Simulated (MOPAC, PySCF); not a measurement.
ClH8NaO4, neutral singlet in the gas phase. 

Cartesian coordinates (Å):
```xyz
14

Na     0.0381     0.0807    -1.1499
Cl    -0.0547    -0.1247     1.8096
O      2.1836    -0.3619    -0.3105
H      1.7197    -0.3578     0.5732
H      2.7846     0.4026    -0.2435
O      0.3973     2.1907    -0.1881
H     -0.3666     2.7961    -0.1744
H      0.3023     1.6933     0.6720
O     -2.1593     0.4099    -0.3926
H     -2.7548    -0.3581    -0.4702
H     -1.7508     0.2832     0.5091
O     -0.3802    -2.1387    -0.5122
H     -0.3376    -1.7651     0.4125
H      0.3786    -2.7501    -0.5350
```
Charge 0, spin multiplicity 1.

All levels are single points at this geometry (PBE-D3(BJ)/def2-SVP); Pople sets use spherical d functions. Orbital energies aren't observables, and empty levels follow the basis.

```tsv
level	HOMO (eV)	LUMO (eV)	gap (eV)	dipole (D)	vertical IE, Delta-SCF (eV)
B3LYP-D3(BJ)/def2-TZVP in PySCF	-7.48	-0.93	6.55	3.73	9.98
PBE-D3(BJ)/def2-TZVP in PySCF	-6.40	-1.26	5.14	3.62	9.48
TPSSh-D3(BJ)/def2-TZVP in PySCF	-7.01	-0.85	6.16	3.80	9.76
B3LYP/6-31G* in PySCF	-7.26	-0.69	6.57	3.55	10.03
HF/6-31G* in PySCF	-10.82	1.05	11.87	4.10	9.11
AM1 in MOPAC	-9.80	0.33	10.13	3.94	–
PM3 in MOPAC	-10.02	1.37	11.39	4.27	–
PM6 in MOPAC	-10.13	1.01	11.14	4.73	–
PM7 in MOPAC	-10.41	2.77	13.18	4.96	–
```
